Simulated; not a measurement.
Geometry (Å), basis aug-cc-pV(D+d)Z:
```xyz
4

Al    -0.08488    -0.01305     0.03991
H      1.05810    -0.36792     1.15641
H      0.01897     1.55261    -0.42576
H      0.02637    -1.01507    -1.24947
```

Output of a run of the program:

```
WARN dft: RAYON_NUM_THREADS=1 ignored (pool sized by the plan → 1); use --threads N
Functional definition: HF
integrals: 0.05 GiB planned
591 factors; integrals over basis functions are off by at most 5.5e-4 eV
mean field: 0.10 GiB planned
mean field evaluation 1: about -6628.5760 eV, gradient 7.4e0 eV
mean field evaluation 2: about -6628.5758 eV, gradient 7.4e0 eV
mean field evaluation 4: about -6629.5549 eV, gradient 9.3e-1 eV
mean field evaluation 8: about -6629.5976 eV, gradient 1.7e-3 eV
mean field evaluation 16: about -6629.5968 eV, gradient 1.1e-1 eV
mean field evaluation 32: about -6628.0408 eV, gradient 1.7e-3 eV
mean field -6629.59758478 eV, -243.6332175378 hartree, gradient 2.5e-6 eV, S^2 0.753260; 1 other end points of the search recorded, 0 dependent functions left out
determinant -6629.59758478 eV, -243.6332175378 hartree, with singles and doubles -6632.85479751 eV, -243.7529178981 hartree
determinant -6628.04084970 eV, -243.5760085789 hartree, with singles and doubles -6631.09500933 eV, -243.6882468752 hartree
5 core orbitals not correlated
reference -6629.59758478 eV, -243.6332175378 hartree; 4, 3 occupied and 50, 51 virtual orbitals, 591 factors
densities: 0.23 GiB planned
second order -2.47743384 eV of doubles, -0.00000000 eV of singles
coupled cluster: 0.17 GiB planned
cycle   1  -3.22551327 eV  change   -1.2e-1 eV  update   2.2e-2
cycle   2  -3.23071356 eV  change   -5.2e-3 eV  update   8.6e-3
cycle   3  -3.23509337 eV  change   -4.4e-3 eV  update   3.8e-3
cycle   4  -3.23660862 eV  change   -1.5e-3 eV  update   1.6e-3
cycle   5  -3.23649740 eV  change    1.1e-4 eV  update   6.5e-4
cycle   6  -3.23643749 eV  change    6.0e-5 eV  update   2.7e-4
cycle   7  -3.23646701 eV  change   -3.0e-5 eV  update   1.1e-4
cycle   8  -3.23646391 eV  change    3.1e-6 eV  update   4.0e-5
cycle   9  -3.23645395 eV  change    1.0e-5 eV  update   1.8e-5
cycle  10  -3.23645192 eV  change    2.0e-6 eV  update   7.5e-6
cycle  11  -3.23645327 eV  change   -1.3e-6 eV  update   2.8e-6
cycle  12  -3.23645403 eV  change   -7.6e-7 eV  update   1.1e-6
cycle  13  -3.23645395 eV  change    7.5e-8 eV  update   4.3e-7
perturbative correction -0.06288592 eV, -0.0023110149 hartree
the calculation of the forces begins
Total energy: -6632.89692464 eV, -243.7544660417 hartree
Atom 0 at    -0.084879    -0.013047     0.039909 Å, force     0.137042     0.021066    -0.064435 eV/Å
Atom 1 at     1.058097    -0.367924     1.156414 Å, force    -0.030495    -0.016360     0.050723 eV/Å
Atom 2 at     0.018968     1.552609    -0.425763 Å, force    -0.053355     0.025891     0.015916 eV/Å
Atom 3 at     0.026369    -1.015070    -1.249467 Å, force    -0.053192    -0.030597    -0.002205 eV/Å
Dipole moment:     0.168935     0.025968    -0.079430 e Å
```

Problem. Write an input that produces this run.

Solution. One answer among several that fit: 
```yaml
crystal:
  periodic: [false, false, false]
  atoms:
    - {symbol: Al, position_ang: [-0.08487950, -0.01304734, 0.03990889]}
    - {symbol: H, position_ang: [1.05809656, -0.36792410, 1.15641379]}
    - {symbol: H, position_ang: [0.01896754, 1.55260936, -0.42576253]}
    - {symbol: H, position_ang: [0.02636943, -1.01506980, -1.24946679]}
basis:
  gaussian:
    orbitals: aug-cc-pV_D+d_Z.json
total_charge: -1
magnetization: {spin_polarized: true, initial_magnetization: 1}
correlation: {method: ccsd_t, electrons: outside_noble_gas}
output: {forces: true}
``` A basis named .json is the Basis Set Exchange file of that set.

Keys are those of the program.
